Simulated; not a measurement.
Fr28+, configuration [Kr] 4d10 4f13.

Calculated with a radial shooting solver on a logarithmic mesh with Libxc functionals: scalar-relativistic Kohn-Sham, SCAN, spin-polarised, spherical densities, finite nucleus; open shells are filled with parallel spins first (spin-orbit coupling, left out, can overturn this in heavy ions); meta-GGA in the generalised Kohn-Sham scheme; Fermi nuclear charge, rms radius 5.6951 fm.

Energy parts (hartree):
part                       energy
total                 -23899.6659
kinetic                27535.8176
electron-nucleus      -58261.5365
Hartree                 7225.0584
exchange-correlation    -399.0054

Orbitals (lengths in bohr, moments of r in powers of bohr; r(max) is where P^2 peaks; r(90%) holds 90 % of the orbital's charge):
orbital,occ.,eigenvalue (hartree),r(max),<r>,r(90%)
1s up,1,-3757.340,0.008952,0.01480,0.0273
1s down,1,-3757.340,0.008952,0.01480,0.0273
2s up,1,-712.7010,0.05248,0.06217,0.0969
2s down,1,-712.6980,0.05248,0.06217,0.0969
2p up,3,-607.1297,0.04425,0.05716,0.0934
2p down,3,-607.1272,0.04425,0.05716,0.0934
3s up,1,-197.9248,0.1480,0.1601,0.235
3s down,1,-197.8863,0.1480,0.1601,0.235
3p up,3,-168.0004,0.1494,0.1631,0.244
3p down,3,-167.9571,0.1494,0.1631,0.244
3d up,5,-139.7588,0.1220,0.1481,0.229
3d down,5,-139.7213,0.1220,0.1481,0.229
4s up,1,-69.01071,0.3300,0.3463,0.494
4s down,1,-68.93140,0.3300,0.3464,0.494
4p up,3,-59.02883,0.3490,0.3684,0.530
4p down,3,-58.95343,0.3491,0.3685,0.530
4d up,5,-48.19437,0.3515,0.3799,0.559
4d down,5,-48.11932,0.3516,0.3801,0.560
4f up,7,-36.56218,0.3061,0.3725,0.571
4f down,6,-36.47980,0.3062,0.3728,0.572

The highest occupied level is 4f down at -992.67 eV. The spin density at the nucleus is -14.97 e/bohr^3 (1s -0.01, 2s -3.51, 3s -25.49, 4s 14.04). For comparison, the ionisation energy in NIST's Atomic Spectra Database is 980 eV (theoretical). In exact Kohn-Sham theory the highest level is minus the ionisation energy, but local and semilocal functionals leave it too shallow, through self-interaction and a potential that decays too fast; potentials with the right tail come closer.

Run on one thread of a shared host, so times are rough (AMD EPYC 7R43 64-Core Processor): 0.21 s of CPU time, 0.21 s wall, 11 iterations on 2189 mesh points.

Empty levels of this run are not shown, since the potential may be unsettled where no density lies.
